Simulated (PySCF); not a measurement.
## MP2, SCS-MP2 and SOS-MP2 from spin components

System: H6Al2O2, singlet, at a GFN2-xTB geometry (such geometries of metal compounds can be far from the true shape). Level: MP2/6-31G** (PySCF). Sums are taken with unrounded values, so a last digit can differ.

Here is a job for PySCF.
```python
from pyscf import gto, scf, mp

mol = gto.Mole()
mol.atom = '''
    Al    1.36847946    0.15965929    0.00308650
    Al   -1.36847946   -0.15965929   -0.00308650
    O    -0.14081808    1.20708910   -0.00529499
    H    -0.25165723    2.15719961   -0.00946273
    H     2.06409913    0.24681461    1.37200260
    H     2.07156492    0.23568967   -1.36267493
    O     0.14081808   -1.20708910    0.00529499
    H     0.25165723   -2.15719961    0.00946273
    H    -2.07156492   -0.23568967    1.36267493
    H    -2.06409913   -0.24681461   -1.37200260
'''
mol.basis = '6-31g**'
mol.verbose = 4
mol.build()

mf = scf.RHF(mol)
mf.kernel()

pt = mp.MP2(mf, frozen=12)
pt.kernel()
print('E(MP2) = %.10f' % pt.e_tot)
mf.analyze()
```

It gave an SCF energy of -637.191206 Eh, a same-spin correlation energy of -0.115635 Eh and an opposite-spin one of -0.388310 Eh.

Q: Work out the MP2, SCS-MP2 (6/5 and 1/3) and SOS-MP2 (1.3 and 0) correlation and total energies.

A: MP2: -0.388310 + (-0.115635) = -0.503945 Eh, total -637.695151 Eh, as the program printed. SCS-MP2: 1.2 × (-0.388310) + (-0.115635)/3 = -0.504517 Eh, total -637.695723 Eh. SOS-MP2: 1.3 × (-0.388310) = -0.504804 Eh, total -637.696009 Eh. Opposite spins carry 77 % of the MP2 correlation; same-spin pairs are already kept apart by exchange.
